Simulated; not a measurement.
Geometry optimisation, DFT PBEsol, scalar-relativistic, plane waves, PAW.

input.yaml

```yaml
crystal:
  lattice:
    - [7.67918, 0.0, 0.0]
    - [0.0, 7.67918, 0.0]
    - [0.0, 0.0, 20.79802]
  atoms:
    - { symbol: H, position: [0.409392, 0.0, 0.0480815] }
    - { symbol: H, position: [0.090608, 0.0, 0.0480815] }
    - { symbol: H, position: [0.909392, 0.0, 0.0480815] }
    - { symbol: H, position: [0.590608, 0.0, 0.0480815] }
    - { symbol: H, position: [0.409392, 0.5, 0.0480815] }
    - { symbol: H, position: [0.090608, 0.5, 0.0480815] }
    - { symbol: H, position: [0.909392, 0.5, 0.0480815] }
    - { symbol: H, position: [0.590608, 0.5, 0.0480815] }
    - { symbol: Si, position: [0.25, 0.0, 0.089696] }
    - { symbol: Si, position: [0.75, 0.0, 0.089696] }
    - { symbol: Si, position: [0.25, 0.5, 0.089696] }
    - { symbol: Si, position: [0.75, 0.5, 0.089696] }
    - { symbol: Si, position: [0.25, 0.25, 0.1549667] }
    - { symbol: Si, position: [0.75, 0.25, 0.1549667] }
    - { symbol: Si, position: [0.25, 0.75, 0.1549667] }
    - { symbol: Si, position: [0.75, 0.75, 0.1549667] }
    - { symbol: Si, position: [0.0, 0.25, 0.2202373] }
    - { symbol: Si, position: [0.5, 0.25, 0.2202373] }
    - { symbol: Si, position: [0.0, 0.75, 0.2202373] }
    - { symbol: Si, position: [0.5, 0.75, 0.2202373] }
    - { symbol: Si, position: [0.0, 0.0, 0.285508] }
    - { symbol: Si, position: [0.5, 0.0, 0.285508] }
    - { symbol: Si, position: [0.0, 0.5, 0.285508] }
    - { symbol: Si, position: [0.5, 0.5, 0.285508] }
    - { symbol: Si, position: [0.25, 0.0969069, 0.3459704] }
    - { symbol: Si, position: [0.75, 0.0969069, 0.3459704] }
    - { symbol: Si, position: [0.25, 0.4030931, 0.3459704] }
    - { symbol: Si, position: [0.75, 0.4030931, 0.3459704] }
    - { symbol: F, position: [0.75, 0.0192055, 0.423022] }
    - { symbol: F, position: [0.25, 0.4807945, 0.423022] }
    - { symbol: F, position: [0.75, 0.4807945, 0.423022] }
    - { symbol: Si, position: [0.917307, 0.6561478, 0.4081167], spin: 1.0 }
    - { symbol: H, position: [0.778386, 0.5823447, 0.4516786] }
    - { symbol: H, position: [1.056228, 0.7299509, 0.4516786] }
magnetization:
  spin_polarized: true
basis:
  ecutwfc: 420.0
kpoints:
  mp_grid: { grid: [2, 2, 1] }
hamiltonian:
  xc: pbesol
  pseudopotentials: { kind: paw, paw: { folder: soft_1 } }
scf:
  occupations: { method: gaussian, width: 0.05 }
  lower_state_search: "off"
relax:
  f_tol: 0.03
  max_steps: 60
  adjacent_minimum: "off"
  constraints: [{ sites: [0, 1, 2, 3, 4, 5, 6, 7, 8, 9, 10, 11] }]
```

Command:

```bash
$ dft run input.yaml --threads 4 --pin off --max-ram 10240MiB --backend cpu --events-out ev --progress --plain --runs-dir out
```

Task: Where does it end, and by what steps?

Result: The run converged. Limits of this set-up: coarse k mesh, thin slab, slab without dipole correction, no dispersion correction for a molecule that may bind weakly, PAW files made for another functional, a typed lattice constant that wasn't relaxed here. After 23 steps the energy has fallen by 7.244 eV; H34 moved furthest, 1.57 Å. The start is strongly strained (largest force component 10 eV/Å), so its close contacts needn't be bonds. Parted: Si17–Si21 (2.35 → 3.26 Å), F31–Si32 (1.89 → 3.14 Å), F31–H33 (1.01 → 2.61 Å). Joined: Si17–Si25 (3.45 → 2.38 Å), Si21–Si32 (3.73 → 2.32 Å), Si23–Si32 (2.89 → 2.44 Å).

```csv
step,energy less start (eV),largest force component (eV/Å),accepted
0,0.0000,9.614,yes
1,-2.6818,6.476,yes
2,-4.3736,3.645,yes
3,-5.3403,2.082,yes
4,-5.7798,1.915,yes
5,-6.0249,1.145,yes
6,-6.1774,0.452,yes
7,-6.3084,0.324,yes
8,-6.4132,0.322,yes
9,-6.5745,0.339,yes
10,-6.7407,0.427,yes
11,-6.8237,0.245,yes
12,-6.9183,0.341,yes
13,-7.0555,0.403,yes
14,-7.1550,0.294,yes
15,-7.2106,0.258,yes
16,-7.2210,0.284,yes
17,-7.2336,0.096,yes
18,-7.2355,0.079,yes
19,-7.2391,0.059,yes
20,-7.2413,0.051,yes
21,-7.2431,0.074,yes
22,-7.2439,0.055,yes
23,-7.2443,0.014,yes
```

```xyz
34
Lattice="7.6792 0.0000 0.0000 0.0000 7.6792 0.0000 0.0000 0.0000 20.7980" Properties=species:S:1:pos:R:3
H 3.144 0.000 1.000
H 0.696 0.000 1.000
H 6.983 0.000 1.000
H 4.535 0.000 1.000
H 3.144 3.840 1.000
H 0.696 3.840 1.000
H 6.983 3.840 1.000
H 4.535 3.840 1.000
Si 1.920 0.000 1.865
Si 5.759 0.000 1.865
Si 1.920 3.840 1.865
Si 5.759 3.840 1.865
Si 2.039 1.940 3.103
Si 5.943 1.901 3.237
Si 1.784 5.760 3.257
Si 5.653 5.747 3.233
Si 0.248 2.049 4.583
Si 3.941 1.886 4.429
Si -0.172 5.744 4.664
Si 3.706 5.697 4.587
Si -0.496 -0.468 6.520
Si 3.480 0.014 5.775
Si -0.220 3.909 6.239
Si 3.630 3.714 5.871
Si 1.352 0.856 6.315
Si 5.212 0.652 7.205
Si 1.751 2.993 7.114
Si 5.451 3.025 7.141
F 5.075 0.199 8.756
F 2.071 3.148 8.694
F 5.415 3.487 8.697
Si 7.702 5.538 8.043
H 7.047 5.404 9.383
H 9.191 5.662 8.253
```

Whether the end is a true minimum wasn't checked by a vibrational analysis.

The run took 7.8 min on 4 threads of Arm Neoverse V2 (shared host), peak memory 2.7 GiB.
